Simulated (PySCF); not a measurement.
An unknown is described by computed data only.

Formula: C5H16OSiSn.

* Dipole: 1.82 D [CAM-B3LYP/def2-SVPD]
* UV, first state: lowest singlet excitation: 6.71 eV (185 nm, f = 0.019) [TDDFT CAM-B3LYP/def2-SVPD]
* Polarisability: 128.7 au [CAM-B3LYP/def2-SVPD]
* 1H NMR: chemical shifts (computed TMS as zero) by class: 6.02 (1 H), 0.40 (6 H), 0.04 (9 H) ppm [GIAO KT2/pcSseg-1 (def2-TZVP on Sn)]
* NMR, other nuclei: isotropic shieldings of nuclei other than C and H, by class: 264 (1 O), 342 (1 Si) ppm [GIAO KT2/pcSseg-1 (def2-TZVP on Sn)]
* UV, strongest line: among the 10 lowest singlet transitions: S3 at 7.12 eV (174 nm, f = 0.133) [TDDFT CAM-B3LYP/def2-SVPD]
* Rotational structure: rotational constants A, B, C: 1.773, 0.556, 0.508 GHz [PBE0-D3(BJ)/def2-SVP]
* 13C NMR: chemical shifts (computed TMS as zero) by class: 2.6 (3 C), -1.8 (2 C) ppm [GIAO KT2/pcSseg-1 (def2-TZVP on Sn)]

Electronic properties: PySCF, gas phase, density fitting. Levels stand in brackets. Isolated species at its PBE0-D3(BJ)/def2-SVP geometry (one conformer only). Atoms past krypton carry effective core potentials; spin–orbit coupling is left out. Each NMR value is the plain mean over a class of atoms that symmetry, rotation or inversion makes alike.

Task: Give a SMILES that accounts for the data.

Result: 5 carbons fall into 2 classes; from least to most shielded: carbon bonded to Si and 3 H (2.6 ppm, 3 C), carbon bonded to Sn and 3 H (-1.8 ppm, 2 C). Hydrogen classes from least to most shielded: 1 H on a tin bonded to 2 C, O and H (6.02 ppm), 6 H on 2 like atoms (carbon bonded to Sn and 3 H) (0.40 ppm), 9 H on 3 like atoms (carbon bonded to Si and 3 H) (0.04 ppm). The other shieldings belong to: 264 ppm, oxygen bonded to Si and Sn; 342 ppm, silicon bonded to 3 C and O. The optimised geometry has point group C1 and is an asymmetric top. Structure: SnHMe2(OSiMe3), `[CH3][SnH]([O][Si](C)(C)C)[CH3]`. The assignments are read from this structure; whether some other isomer fits the data as well wasn't checked. NMR values of atoms bound to Sn lack the spin–orbit term that these neighbours bring.

Wall-clock times with 24 atoms in the input: KT2/pcSseg-1 Sn:def2-TZVP NMR shielding, 91 s; TDDFT CAM-B3LYP/def2-SVPD, 3.1 min; PBE0-D3(BJ)/def2-SVP geometry optimisation, 4.9 min. They ran on one thread of Arm Neoverse V1. The times give a sense of scale, and aren't a controlled comparison. The hosts were shared with other jobs, which can slow a run.
